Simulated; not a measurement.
Sr2+, 36 electrons, occupied as [Ar] 3d10 4s2 4p5 4f1 (not the ground configuration). Calculated with a radial shooting solver on a logarithmic mesh with Libxc functionals: scalar-relativistic Kohn-Sham, PBE, spin-unpolarised, spherical densities, point nucleus.

Radial electron density D(r) = 4 pi r^2 rho(r):

| r (bohr) | D(r) (e/bohr) |
|---|---|
| 0.001538 | 1.285 |
| 0.002085 | 2.211 |
| 0.002803 | 3.696 |
| 0.003799 | 6.145 |
| 0.005149 | 9.945 |
| 0.006978 | 15.52 |
| 0.009382 | 22.84 |
| 0.01271 | 31.85 |
| 0.01723 | 40.74 |
| 0.02335 | 46.64 |
| 0.0314 | 46.97 |
| 0.04255 | 42.51 |
| 0.05767 | 39.62 |
| 0.07816 | 45.42 |
| 0.1051 | 55.56 |
| 0.1424 | 55.22 |
| 0.193 | 40.84 |
| 0.2616 | 33.47 |
| 0.3517 | 40.07 |
| 0.4766 | 37.63 |
| 0.646 | 20.51 |
| 0.8755 | 9.085 |
| 1.177 | 7.098 |
| 1.595 | 4.904 |
| 2.162 | 1.709 |
| 2.93 | 0.3472 |
| 3.939 | 0.1905 |
| 5.339 | 0.2061 |
| 7.235 | 0.1115 |
| 9.806 | 0.02178 |
| 13.18 | 0.001215 |

D(r) has 4 maxima, at r = 0.0274, 0.122, 0.397, 4.93 bohr, and minima at 0.0563, 0.253, 3.75 bohr, inside which lie 2.06, 11.05, 35.19 electrons.

The run behind this took 0.1 s of wall time on one thread (processor not recorded).
